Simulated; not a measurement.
Reactions of C2H4F3N, SMILES `NCC(F)(F)F`.

Computed with an electronic-structure code on PBE0-D4/def2-TZVP structures; ΔE is electronic, products minus reactants. CCSD(T)/CBS is the MP2 limit (def2-TZVPP, def2-QZVPP) plus CCSD(T) − MP2 in def2-TZVPP, frozen cores. This one scheme is used for every species, atoms too. For atomizations the MP2-based limit and the directly extrapolated one differ by several kJ/mol either way, and by 10 to 25 for some Ge, Se and Sn compounds, so smaller differences from it don't rank the levels. DFT in def2-TZVPP. No spin–orbit coupling; open shells (•) take unrestricted orbitals. Spin–orbit coupling would lower the free atoms: a little for C, F. def2 core potentials past Kr. For In, Se outer-core shells are correlated without core-valence functions, so the limit isn't a true one: a few kJ/mol of doubt a bond, and 10 to 20 or more in all where bonds break to atoms. Scalar relativity is left out up to krypton. One conformer a species, not always the lowest. Close contacts that the SMILES don't draw, and that count in the energies: F···In 2.52 Å in `[F][In]([F])[O]CC(F)(F)F`.

```
                                                            reaction  CCSD(T)/CBS(def2) (eV)
`NCC(F)(F)F` + `[OH][In]([F])[F]` → `[F][In]([F])[O]CC(F)(F)F` + NH₃                       ?
                              `NCC(F)(F)F` → `F[C](F)F`• + `[CH2]N`•                    4.25
                                 `NCC(F)(F)F` + H₂ → `NCC(F)F` + H–F                   -0.56
                               `NCC(F)(F)F` + H–F → `NCF` + `FC(F)F`                    0.36
                             `NCC(F)(F)F` + H₂O → `OCC(F)(F)F` + NH₃                    0.18
                           `NCC(F)(F)F` + BH₃ → `BC(F)(F)F` + CH₃NH₂                    0.06
                              `NCC(F)(F)F` → 2 C• + 3 F• + 4 H• + N•                       ?
            `NCC(F)(F)F` + `[SiH3][SeH]` → `NC[Se][SiH3]` + `FC(F)F`                    0.24
                                      `NCC(F)(F)F` → `NCF` + `F[C]F`                       ?
                   `NCC(F)(F)F` + `O=CO` → `O=C(O)C(F)(F)F` + CH₃NH₂                    0.44
```

Question: Fill in the missing values. (An estimate is asked.)

Answer: The calculation gave: `NCC(F)(F)F` + `[OH][In]([F])[F]` → `[F][In]([F])[O]CC(F)(F)F` + NH₃: +0.03 eV; `NCC(F)(F)F` → 2 C• + 3 F• + 4 H• + N•: +40.07 eV; `NCC(F)(F)F` → `NCF` + `F[C]F`: +2.89 eV.

Largest T1 diagnostic: 0.018, for `[OH][In]([F])[F]`.

Wall-clock times of runs on species here (2 to 11 atoms): PBE0-D4/def2-TZVPP single point (21 runs), 0.05 to 3.6 s each on 2 to 4 threads, plus one NVIDIA H100 GPU for one of the runs; MP2/def2-QZVPP single point (13 runs), 4.8 to 27 s each on 2 to 4 threads, plus one NVIDIA H100 GPU for one of the runs; PBE0-D4/def2-TZVP relaxation (21 runs), 0.15 to 37 s each on 2 to 4 threads, plus one NVIDIA H100 GPU for one of the runs; PBE0-D4/def2-TZVP vibrational analysis (20 runs), 0.15 s to 2.8 min each on 2 to 4 threads, plus one NVIDIA H100 GPU for one of the runs. They ran on various AMD EPYC, Arm Neoverse and Intel Xeon processors (where recorded). Some hosts and some GPUs were shared, and the program was a development build.
